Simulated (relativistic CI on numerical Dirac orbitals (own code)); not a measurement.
# Line list: Electric-dipole lines, Ac XIX

Computed by Dirac-Coulomb-Breit CI, KLI orbitals optimised for each configuration, QED by a radiative potential, unscaled Slater integrals (own radial code, finite nucleus).

CI space (outside the closed core [Kr] 4d10): 4f¹⁴5s²5p⁶5d³, 4f¹⁴5s²5p⁶5d²5f, 4f¹⁴5s²5p⁵5d⁴, 4f¹⁴5s²5p⁶5d²6s, 4f¹⁴5s²5p⁶5d²5g, 4f¹⁴5s5p⁶5d⁴, 4f¹⁴5s²5p⁶5d²6p, 4f¹⁴5s²5p⁵5d³5f, 4f¹⁴5s²5p⁶5d5f6s, 4f¹⁴5s²5p⁶5d6s6p, 4f¹⁴5s²5p⁶5d²6d, 4f¹⁴5s²5p⁵5d³5g, 4f¹⁴5s5p⁶5d³5f, 4f¹⁴5s²5p⁵5d³6s, 4f¹⁴5s²5p⁶5d²7s, 4f¹⁴5s²5p⁶5d²6f, 4f¹⁴5s²5p⁶5d5f5g, 4f¹⁴5s²5p⁶5d²7p, 4f¹⁴5s²5p⁵5d³6p, 4f¹⁴5s²5p⁶5d5g6p, 4f¹⁴5s²5p⁶5d²7d, 4f¹³5s²5p⁶5d⁴, 4f¹⁴5s²5p⁶5d²8s, 4f¹⁴5s²5p⁶5d5f², 4f¹⁴5s²5p⁶5f³, 4f¹⁴5s²5p⁶5f²6s, 4f¹⁴5s²5p⁶5f²5g, 4f¹⁴5s²5p⁶5f²6p, 4f¹⁴5s²5p⁶5d6s², 4f¹⁴5s²5p⁶5f6s², 4f¹⁴5s²5p⁶5g6s², 4f¹⁴5s²5p⁶6s²6p, 4f¹⁴5s²5p⁶5d5f6p, 4f¹⁴5s²5p⁶5f6s6p, 4f¹⁴5s²5p⁶5f5g6p, 4f¹⁴5s²5p⁶5f6p², 4f¹⁴5s²5p⁶5d5g², 4f¹⁴5s²5p⁶5f5g², 4f¹⁴5s²5p⁶5g²6s, 4f¹⁴5s²5p⁶5g³, 4f¹⁴5s²5p⁶5g²6p, 4f¹⁴5p⁶5d⁵, 4f¹⁴5p⁵5d⁶, 4f¹⁴5s²5p⁶5d6p², 4f¹⁴5s²5p⁶6s6p², 4f¹⁴5s²5p⁶5g6p², 4f¹⁴5s²5p⁶6p³, 4f¹⁴5s²5p⁶5d5g6s, 4f¹⁴5s²5p⁶5f5g6s, 4f¹⁴5s²5p⁶5g6s6p. Double excitations out of closed p, d and f shells are left out; levels of such configurations are missing from the list, as are those of other unlisted configurations, and high levels can miss mixing partners. These lack a partner that the ground configuration has and come out too high: 4f¹⁴5s²5p⁵5d³5f, 4f¹⁴5s²5p⁶5d²6d, 4f¹⁴5s²5p⁵5d³5g, 4f¹⁴5s5p⁶5d³5f, 4f¹⁴5s²5p⁵5d³6s.

```
λ vac (nm)                      Lower                          Upper   A (s⁻¹)        gf  Branching (%)
    8.0729   4f¹⁴5s²5p⁶5d³ ²F7/2 [15]     4f¹⁴5s²5p⁵5d⁴ ²F°7/2 [325]  1.43e+12  1.12e+01           62.6
    8.0736  4f¹⁴5s²5p⁶5d³ ²H11/2 [12]     4f¹⁴5s²5p⁵5d⁴ ²G°9/2 [321]  1.08e+12  1.05e+01           49.8
    8.0739  4f¹⁴5s²5p⁶5d³ ²H11/2 [12]    4f¹⁴5s²5p⁵5d⁴ ²H°11/2 [320]  1.82e+12  2.13e+01           75.2
    8.1042   4f¹⁴5s²5p⁶5d³ ²D5/2 [13]     4f¹⁴5s²5p⁵5d⁴ ⁴D°7/2 [319]  1.09e+12  8.62e+00           51.8
    8.1524   4f¹⁴5s²5p⁶5d³ ²G9/2 [17]     4f¹⁴5s²5p⁵5d⁴ ²F°7/2 [333]  1.50e+12  1.20e+01           88.4
    8.1712   4f¹⁴5s²5p⁶5d³ ²G9/2 [17]     4f¹⁴5s²5p⁵5d⁴ ²G°9/2 [332]  1.54e+12  1.54e+01           98.6
    8.1937   4f¹⁴5s²5p⁶5d³ ²G9/2 [17]    4f¹⁴5s²5p⁵5d⁴ ²H°11/2 [331]  1.82e+12  2.20e+01           96.8
    8.2077   4f¹⁴5s²5p⁶5d³ ²D5/2 [19]     4f¹⁴5s²5p⁵5d⁴ ²F°7/2 [341]  1.70e+12  1.37e+01           95.0
    8.3885    4f¹⁴5s²5p⁶5d³ ²G9/2 [5]     4f¹⁴5s²5p⁵5d⁴ ²G°9/2 [275]  1.38e+12  1.46e+01           82.8
    8.4434    4f¹⁴5s²5p⁶5d³ ⁴F7/2 [4]     4f¹⁴5s²5p⁵5d⁴ ⁴F°7/2 [274]  6.74e+11  5.76e+00           50.5
    8.6749    4f¹⁴5s²5p⁶5d³ ⁴F9/2 [9]    4f¹⁴5s²5p⁵5d⁴ ⁴I°11/2 [282]  8.47e+11  1.15e+01           80.0
    8.7089    4f¹⁴5s²5p⁶5d³ ⁴F9/2 [9]     4f¹⁴5s²5p⁵5d⁴ ⁴G°9/2 [277]  5.98e+11  6.80e+00           51.0
    8.7310  4f¹⁴5s²5p⁶5d³ ²H11/2 [12]    4f¹⁴5s²5p⁵5d⁴ ²I°13/2 [288]  1.04e+12  1.66e+01          100.0
    9.3722    4f¹⁴5s²5p⁶5d³ ²G9/2 [5]  4f¹⁴5s²5p⁶5d²5f ²H°11/2 [226]  4.20e+11  6.63e+00           35.7
    9.3831    4f¹⁴5s²5p⁶5d³ ⁴F3/2 [1]   4f¹⁴5s²5p⁶5d²5f ²D°5/2 [197]  8.66e+11  6.86e+00           86.3
    9.4039    4f¹⁴5s²5p⁶5d³ ⁴F5/2 [2]   4f¹⁴5s²5p⁶5d²5f ⁴G°7/2 [214]  1.05e+12  1.12e+01           56.9
    9.4107    4f¹⁴5s²5p⁶5d³ ⁴F7/2 [4]   4f¹⁴5s²5p⁶5d²5f ²G°9/2 [224]  3.76e+11  4.99e+00           39.9
    9.4405    4f¹⁴5s²5p⁶5d³ ⁴F5/2 [2]   4f¹⁴5s²5p⁶5d²5f ⁴G°5/2 [213]  1.36e+12  1.09e+01           67.1
    9.4604    4f¹⁴5s²5p⁶5d³ ⁴F3/2 [1]     4f¹⁴5s²5p⁵5d⁴ ²F°5/2 [190]  5.16e+11  4.16e+00           59.9
    9.4779    4f¹⁴5s²5p⁶5d³ ⁴P3/2 [3]   4f¹⁴5s²5p⁶5d²5f ⁴D°3/2 [216]  1.16e+12  6.26e+00           68.4
    9.4856    4f¹⁴5s²5p⁶5d³ ⁴F7/2 [4]   4f¹⁴5s²5p⁶5d²5f ⁴G°9/2 [219]  1.04e+12  1.41e+01           67.6
    9.5043    4f¹⁴5s²5p⁶5d³ ²G9/2 [5]  4f¹⁴5s²5p⁶5d²5f ⁴G°11/2 [220]  1.59e+12  2.58e+01           89.5
    9.5334    4f¹⁴5s²5p⁶5d³ ⁴F3/2 [1]   4f¹⁴5s²5p⁶5d²5f ⁴F°3/2 [185]  1.41e+12  7.68e+00           97.2
    9.5431    4f¹⁴5s²5p⁶5d³ ⁴P3/2 [3]   4f¹⁴5s²5p⁶5d²5f ⁴G°5/2 [213]  6.09e+11  4.99e+00           30.0
    9.5496    4f¹⁴5s²5p⁶5d³ ⁴F7/2 [4]   4f¹⁴5s²5p⁶5d²5f ⁴G°7/2 [214]  7.07e+11  7.74e+00           38.3
    9.7004    4f¹⁴5s²5p⁶5d³ ⁴P5/2 [7]   4f¹⁴5s²5p⁶5d²5f ²F°7/2 [225]  6.83e+11  7.70e+00           59.7
    9.7111    4f¹⁴5s²5p⁶5d³ ⁴F7/2 [8]   4f¹⁴5s²5p⁶5d²5f ²H°9/2 [236]  4.58e+11  6.47e+00           58.2
    9.7846    4f¹⁴5s²5p⁶5d³ ⁴P5/2 [7]   4f¹⁴5s²5p⁶5d²5f ⁴D°5/2 [221]  7.00e+11  6.03e+00           50.0
    9.8779  4f¹⁴5s²5p⁶5d³ ²H11/2 [12]  4f¹⁴5s²5p⁶5d²5f ²I°13/2 [243]  1.07e+12  2.18e+01          100.0
    9.9616   4f¹⁴5s²5p⁶5d³ ²F7/2 [15]   4f¹⁴5s²5p⁶5d²5f ²G°9/2 [248]  8.03e+11  1.19e+01           86.4
```

Terms are leading LS components. Brackets give the number of a level in order of energy, since labels repeat. The list gives strong lines, with weight on those to low levels, without lines whose two gauges differ by over a factor of 2.5, among the lowest 400 of 6982 levels, so that lines to higher ones, which can be the strongest, are missing. Levels whose partners in the same complex of configurations lie outside the list can be far off, and so can their lines. Rates are taken at the computed energies, electric ones in the length gauge.

At this charge energies of transitions that change n are usually good to better than 1 %, and those within a shell (Δn = 0) to a few per cent. Terms inside the open d or f shell come out 10 to 20 % too wide with unscaled integrals.

LS names give the leading component of a level, which can be under half, so a name can repeat, a term be missing and a line seem to break the LS rules.

Run time: the calculation behind this took 6.4 s of wall time on one thread of AMD EPYC 9R45 (Zen 5). The host was shared with other jobs, which can slow a run.
